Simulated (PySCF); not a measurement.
# How the method changes the constants of AcB

State: quintet, about 0.1 electrons in the 5f shell (Mulliken). Set-up: PySCF, spin-free X2C with a Gaussian nucleus, basis sets Ac ANO-RCC-VDZP, B ANO-RCC-VDZP. De refers to Ac (6d1 7s2) + B in their high-spin ground configurations, without counterpoise correction. The functionals are run spin-unrestricted. A positive dipole means Ac(−)B(+).

```
      Level  Re (Å)  ωe (cm⁻¹)  De (eV)  μ (D)  CPU s a point (SCF and correlation, without the integrals)
        UHF   2.484        519      n/a  -7.24                                                         1.9
    UHF-MP2   2.429        555      n/a    n/a                                                         2.9
UHF-SCS-MP2   2.432        551      n/a    n/a                                                         n/a
        PBE   2.471        497     2.62  -4.80                                                         5.6
     r²SCAN   2.467        507      n/a  -5.05                                                         6.3
       PBE0   2.451        520     2.44  -5.44                                                          14
      B97-3   2.454        520     1.95  -5.62                                                           5
  CAM-B3LYP   2.441        532     1.87  -5.99                                                          90
     B2PLYP   2.462        517     1.94  -6.12                                                         5.8
```

The bond length runs from 2.429 Å (UHF-MP2) to 2.484 Å (UHF). De spans 1.87 eV (CAM-B3LYP, range-separated hybrid) to 2.62 eV (PBE, GGA).

Correlated steps freeze 35 core orbitals. Spin–orbit coupling is left out, which matters for elements this heavy, above all for dissociation energies. B2PLYP dipoles, levels and charges come from its SCF part alone. The state is the lowest single determinant that the PBE0 search found; with open d or f shells the true ground state can be another one.

The whole job (state search and all levels along the bond) took about 20 min on 2 threads of Arm Neoverse V2 (shared host), peak memory 2.6 GiB.
